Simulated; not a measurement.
Species: U1.5+. Configuration: [Rn] 5f3 7s1.5 (fractional occupations, a model configuration). Calculated with a radial shooting solver on a logarithmic mesh with Libxc functionals: scalar-relativistic Kohn-Sham, BLYP, spin-unpolarised, spherical densities, point nucleus.

Unscreened Slater integrals over Kohn-Sham orbitals (hartree).

integral,value
"F0(7s,7s)",0.25140
"F0(7s,5f)",0.31222
"G3(7s,5f)",0.025230
"F0(7s,6p)",0.30420
"G1(7s,6p)",0.032623
"F0(7s,6s)",0.31204
"G0(7s,6s)",0.013942
"F0(5f,5f)",0.63175
"F2(5f,5f)",0.30836
"F4(5f,5f)",0.19886
"F6(5f,5f)",0.14504
"F0(5f,6p)",0.54316
"F2(5f,6p)",0.25239
"G2(5f,6p)",0.18438
"G4(5f,6p)",0.13318
"F0(5f,6s)",0.61687
"G3(5f,6s)",0.20725
"F0(6p,6p)",0.49879
"F2(6p,6p)",0.27281
"F0(6p,6s)",0.54455
"G1(6p,6s)",0.33927
"F0(6s,6s)",0.61241

Derived for the open shells (J is the average intra-shell exchange parameter used in DFT+U). 5f: F4/F2 = 0.645, F6/F2 = 0.470, J = (286 F2 + 195 F4 + 250 F6)/6435 = 0.02537 hartree.

Timing: the calculation behind this needed 0.19 s (wall time) on one thread (processor not recorded).
